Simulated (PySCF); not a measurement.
Method: PBE-D3(BJ)/def2-TZVP // PBE0-D3(BJ)/def2-SVP in PySCF. All species are isolated molecules in the gas phase. One relaxed conformer stands for a flexible species; it need not be the lowest. Excitations are Tamm–Dancoff values on a coarser integration grid. The basis has no diffuse functions, so Rydberg states are missing or too high.

Reference species (SMILES): `c1c(/C=C/C(F)(F)F)cccc1` (C–C–C–C torsion 180°) (neutral, multiplicity 1).

```json
{
 "LUMO": "-2.55 eV",
 "T1 excitation (TDA)": "3.09 eV"
}
```

Changed species: `C=Cc1ccccc1C(F)(F)F` (C–C–C–C torsion 27°).

Question: Give the shifts of the LUMO and T1 excitation (TDA).

Answer: the LUMO goes up by 0.24 eV, to -2.31 eV; the T1 excitation (TDA) increases by 0.14 eV, to 3.23 eV.
